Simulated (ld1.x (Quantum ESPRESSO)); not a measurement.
# PBEsol TM dataset for magnesium, non-relativistic all-electron reference.

Input for ld1.x (Quantum ESPRESSO) 7.5:

```
&input
   title='Mg', zed=12., rel=0, dft='PBESOL', iswitch=3,
   config='[Ne] 3s2 3p0',
   nld=2, rlderiv=3.50, eminld=-2.0, emaxld=5.0, deld=0.02
 /
 &inputp
   pseudotype=2, tm=.true., lloc=-1, rcloc=1.90,
   nlcc=.false.,
   file_pseudopw='Mg.UPF', file_wfcaegen='ae.wfc', file_wfcncgen='nc.wfc', file_beta='beta', file_chi='chi'
 /
2
3S  1  0   2.00   0.00  2.25  2.25  0.0
3P  2  1   0.00   0.00  3.20  3.20  0.0
 &test
   configts(1)='3s2 3p0'
 /
```

Command:

```bash
ld1.x < Mg.in > Mg.out
```

Resulting log (shortened: banner, matrices, multipoles, cross overlaps and the repeated all-electron block are left out):

```
Program LD1 v.7.5
     --------------------------- All-electron run ----------------------------

     Mg

     atomic number is 12.00
     dft =PBESOL   lsd =0 sic =0 latt =0  beta=0.20 tr2=1.0E-14
     Exchange-correlation= PBESOL
                           (   1   4  10   8   0   0   0)
     mesh =1129 r(mesh) = 100.99726 a.u. xmin = -7.00 dx = 0.01250
     1 Ry =  13.60569312 eV

     n l     nl                  e(Ry)          e(Ha)          e(eV)
     1 0     1S 1( 2.00)       -92.1814       -46.0907     -1254.1925
     2 0     2S 1( 2.00)        -5.8286        -2.9143       -79.3015
     2 1     2P 1( 6.00)        -3.4245        -1.7123       -46.5929
     3 0     3S 1( 2.00)        -0.3434        -0.1717        -4.6725
     3 1     3P 1( 0.00)        -0.0965        -0.0482        -1.3128

     final scf error:  9.4E-15 reached in  26 iterations

     Etot =    -399.035432 Ry,    -199.517716 Ha,   -5429.153632 eV

     Ekin =     398.206687 Ry,     199.103343 Ha,    5417.877976 eV
     Encl =    -956.933989 Ry,    -478.466995 Ha,  -13019.750197 eV
     Eh   =     191.391670 Ry,      95.695835 Ha,    2604.016323 eV
     Exc  =     -31.699799 Ry,     -15.849899 Ha,    -431.297734 eV

     normalization and overlap integrals

     s(1S/1S) =  1.000000  <r> =   0.1311  <r2> =    0.0232  r(max) =   0.0854
     s(2S/2S) =  1.000000  <r> =   0.7001  <r2> =    0.5903  r(max) =   0.5502
     s(2P/2P) =  1.000000  <r> =   0.6901  <r2> =    0.6124  r(max) =   0.4796
     s(3S/3S) =  1.000000  <r> =   3.1582  <r2> =   11.6948  r(max) =   2.5602
     s(3P/3P) =  1.000000  <r> =   4.5543  <r2> =   25.0788  r(max) =   3.4994

     ------------------------ End of All-electron run ------------------------

     --------------------- Generating NC pseudopotential ---------------------

      Generating local potential from pseudized AE potential:
      Matching radius rcloc =   1.9000

      Local pseudo, rcloc= 1.897 Estimated cut-off energy=     6.41 Ry

      Wfc   3S  rcut= 2.259  Using Troullier-Martins method

      Wfc   3P  rcut= 3.206  Using Troullier-Martins method

     ------------------- End of pseudopotential generation -------------------

     Computing logarithmic derivative in   3.52141
     Message from routine run_pseudo:
     Warning: convergence not achieved
     Computing logarithmic derivative in   3.52141
     Computing the partial wave expansion
     R is outside the sphere for l=    0 j= 0.00
     R is outside the sphere for l=    1 j= 0.00

     ---------------------- Testing the pseudopotential ----------------------

     Mg

     atomic number is 12.00   valence charge is  2.00
     dft =PBESOL   lsd =0 sic =0 latt =0  beta=0.20 tr2=1.0E-14
     mesh =1129 r(mesh) = 100.99726 xmin = -7.00 dx = 0.01250

     n l     nl             e AE (Ry)        e PS (Ry)    De AE-PS (Ry)
     1 0     3S   1( 2.00)       -0.34342       -0.34342        0.00000
     2 1     3P   1( 0.00)       -0.09649       -0.09649        0.00000

     eps = 1.5E-13  iter =201

     Etot =    -399.035432 Ry,    -199.517716 Ha,   -5429.153632 eV
     Etotps =    -1.645731 Ry,      -0.822866 Ha,     -22.391317 eV

     Ekin =       0.468556 Ry,       0.234278 Ha,       6.375033 eV
     Encl =      -3.008656 Ry,      -1.504328 Ha,     -40.934852 eV
     Ehrt =       1.144909 Ry,       0.572454 Ha,      15.577275 eV
     Ecxc =      -0.628204 Ry,      -0.314102 Ha,      -8.547149 eV
     Epseu=       0.377664 Ry,       0.188832 Ha,       5.138376 eV

     ---------------------- End of pseudopotential test ----------------------
```

Generation and configuration tests took about 1.4 s on one core of a shared server CPU.

Transferability test of the new file with ld1.x, input:

```
&input
   title='Mg', zed=12., rel=0, dft='PBESOL', iswitch=2,
   config='[Ne] 3s2 3p0'
 /
 &test
   file_pseudo='Mg.UPF', nconf=6,
   configts(1)='3s2 3p0',
   configts(2)='3s1 3p0',
   configts(3)='3s1.5 3p0',
   configts(4)='3s1 3p1',
   configts(5)='3s0 3p2',
   configts(6)='3s0 3p1'
 /
```

```bash
ld1.x < Mg.test.in > Mg.test.out
```

Pseudopotential blocks of its output, shortened (energy terms left out; the distinct warnings before each block abridged to one line each):

```
     Warning: convergence not achieved
     ---------------------- Testing the pseudopotential ----------------------

     n l     nl             e AE (Ry)        e PS (Ry)    De AE-PS (Ry)
     1 0     3S   1( 2.00)       -0.34342       -0.34342        0.00000
     2 1     3P   1( 0.00)       -0.09649       -0.09649       -0.00000

     eps = 1.8E-13  iter =201

     Etot =    -399.035432 Ry,    -199.517716 Ha,   -5429.153632 eV
     Etotps =    -1.645731 Ry,      -0.822866 Ha,     -22.391317 eV

     ---------------------- End of pseudopotential test ----------------------

          Warning: convergence not achieved
     ---------------------- Testing the pseudopotential ----------------------

     n l     nl             e AE (Ry)        e PS (Ry)    De AE-PS (Ry)
     1 0     3S   1( 1.00)       -0.82999       -0.82862       -0.00137
     2 1     3P   1( 0.00)       -0.51562       -0.51635        0.00072

     eps = 1.3E-13  iter =201

     Etot =    -398.454149 Ry,    -199.227074 Ha,   -5421.244870 eV
     Etotps =    -1.064818 Ry,      -0.532409 Ha,     -14.487587 eV
     dEtot_ae =       0.581283 Ry
     dEtot_ps =       0.580913 Ry,   Delta E=       0.000370 Ry

     ---------------------- End of pseudopotential test ----------------------

          Warning: convergence not achieved
     ---------------------- Testing the pseudopotential ----------------------

     n l     nl             e AE (Ry)        e PS (Ry)    De AE-PS (Ry)
     1 0     3S   1( 1.50)       -0.57855       -0.57831       -0.00023
     2 1     3P   1( 0.00)       -0.29572       -0.29600        0.00028

     eps = 8.7E-14  iter =201

     Etot =    -398.805798 Ry,    -199.402899 Ha,   -5426.029303 eV
     Etotps =    -1.416140 Ry,      -0.708070 Ha,     -19.267571 eV
     dEtot_ae =       0.229634 Ry
     dEtot_ps =       0.229591 Ry,   Delta E=       0.000043 Ry

     ---------------------- End of pseudopotential test ----------------------

          Warning: convergence not achieved
     ---------------------- Testing the pseudopotential ----------------------

     n l     nl             e AE (Ry)        e PS (Ry)    De AE-PS (Ry)
     1 0     3S   1( 1.00)       -0.41235       -0.41115       -0.00120
     2 1     3P   1( 1.00)       -0.15132       -0.15129       -0.00003

     eps = 1.9E-13  iter =201

     Etot =    -398.781226 Ry,    -199.390613 Ha,   -5425.694986 eV
     Etotps =    -1.392010 Ry,      -0.696005 Ha,     -18.939265 eV
     dEtot_ae =       0.254206 Ry
     dEtot_ps =       0.253721 Ry,   Delta E=       0.000485 Ry

     ---------------------- End of pseudopotential test ----------------------

          ---------------------- Testing the pseudopotential ----------------------

     n l     nl             e AE (Ry)        e PS (Ry)    De AE-PS (Ry)
     1 0     3S   1( 0.00)       -0.46669       -0.46214       -0.00455
     2 1     3P   1( 2.00)       -0.19382       -0.19309       -0.00072

     eps = 4.9E-16  iter = 12

     Etot =    -398.514179 Ry,    -199.257089 Ha,   -5422.061624 eV
     Etotps =    -1.127332 Ry,      -0.563666 Ha,     -15.338131 eV
     dEtot_ae =       0.521253 Ry
     dEtot_ps =       0.518400 Ry,   Delta E=       0.002853 Ry

     ---------------------- End of pseudopotential test ----------------------

          ---------------------- Testing the pseudopotential ----------------------

     n l     nl             e AE (Ry)        e PS (Ry)    De AE-PS (Ry)
     1 0     3S   1( 0.00)       -0.88503       -0.87381       -0.01123  !
     2 1     3P   1( 1.00)       -0.56917       -0.56534       -0.00383

     eps = 5.3E-15  iter =  7

     Etot =    -398.139075 Ry,    -199.069537 Ha,   -5416.958069 eV
     Etotps =    -0.754224 Ry,      -0.377112 Ha,     -10.261740 eV
     dEtot_ae =       0.896357 Ry
     dEtot_ps =       0.891507 Ry,   Delta E=       0.004850 Ry

     ---------------------- End of pseudopotential test ----------------------
```
